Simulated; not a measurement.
Au V, 75 electrons, occupied as [Kr] 4d10 4f14 5s1.75 5p6 5d7 6p0.25 (fractional occupations, a model configuration). Calculated with a radial shooting solver on a logarithmic mesh with Libxc functionals: Dirac Kohn-Sham, exchange-only PBE, spin-unpolarised, spherical densities, finite nucleus; open shells fill j = l - 1/2 first; Fermi nuclear charge, rms radius 5.4371 fm.

Spin-orbit splittings of the eigenvalues, e(l+1/2) - e(l-1/2), with zeta = 2 splitting/(2l+1) and mean radii in bohr:

| shell | occ. | splitting (eV) | zeta (eV) | <r> j=l-1/2 | <r> j=l+1/2 |
|---|---|---|---|---|---|
| 2p | 6 | 1836 | 1224 | 0.05798 | 0.06653 |
| 3p | 6 | 405.1 | 270.0 | 0.1736 | 0.1893 |
| 3d | 10 | 87.08 | 34.83 | 0.1648 | 0.1696 |
| 4p | 6 | 97.17 | 64.78 | 0.4094 | 0.4434 |
| 4d | 10 | 18.10 | 7.241 | 0.4518 | 0.4630 |
| 4f | 14 | 3.822 | 1.092 | 0.4941 | 0.5010 |
| 5p | 6 | 17.14 | 11.43 | 0.9891 | 1.079 |
| 5d | 7 | 2.022 | 0.8089 | 1.358 | 1.396 |
| 5f | 0 | 0.05526 | 0.01579 | 3.091 | 3.108 |
| 6p | 0.25 | 2.627 | 1.751 | 2.466 | 2.648 |
| 6d | 0 | 0.3411 | 0.1364 | 3.477 | 3.531 |

The calculation behind this needed 0.24 s of wall time on one thread (processor not recorded).
